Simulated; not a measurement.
Isolated molecules relaxed with PBE0-D4/def2-TZVP; ΔE leaves out vibrations. CBS: MP2 limit from def2 TZ/QZ plus the TZ coupled-cluster correction, frozen cores. Functionals use def2-TZVPP. For Ge, K outer-core shells are correlated without core-valence functions, which leaves a few kJ/mol of doubt a bond. Scalar relativity is left out up to krypton. One conformer a species, not always the lowest.

Consider the redistribution: `C[S][K]` + `[CH3][Ge]([NH2])([F])[F]` → `[NH2][K]` + `C[S][Ge]([CH3])([F])[F]`.

| level | ΔE (kJ/mol) |
| --- | --- |
| revPBE | 91.1 |
| HF/def2-SVP | 148.2 |

Task: What does CCSD(T)/CBS give? (Best estimate.)

Result: Computed: +97.2 kJ/mol. The listed levels differ from it by -6.1, 51.0 kJ/mol.

Task: What do rigid-rotor, harmonic-oscillator terms from PBE0-D4/def2-TZVP frequencies (298.15 K, 1 bar) make of the CCSD(T)/CBS value? (Best estimate.)

Result: the program gave: ΔZPE = -6.1 kJ/mol, ΔH = +92.4 kJ/mol, ΔS = -25 J/(mol·K), ΔG = +99.9 kJ/mol. Modes under 50 cm⁻¹ make the entropy rough.

Largest T1 diagnostic among the species: 0.011.

In def2-TZVPP, CCSD(T) changes the Hartree–Fock value by −29.2 kJ/mol (the triples alone add −4.8 kJ/mol) and MP2 changes it by −32.1 kJ/mol. From BLYP to BHLYP (50 % exact exchange), in def2-TZVPP and without D4, ΔE moves by +21.1 kJ/mol.

CCSD(T)/CBS has its own doubt, a few kJ/mol and more with outer-core shells, so smaller differences from it don't rank the levels.

Wall-clock times of runs on species here (4 to 12 atoms): CCSD(T)/def2-SVP single point (4 runs), 0.6 to 12 s each on 2 to 4 threads, plus one NVIDIA H100 GPU for one of the runs; PBE0-D4/def2-TZVP vibrational analysis (4 runs), 18 s to 2.5 min each on 2 to 4 threads, plus one NVIDIA H100 GPU for one of the runs. The processor was Arm Neoverse V1 (where recorded). Some hosts and some GPUs were shared, so the times are rough. The program was a development build.
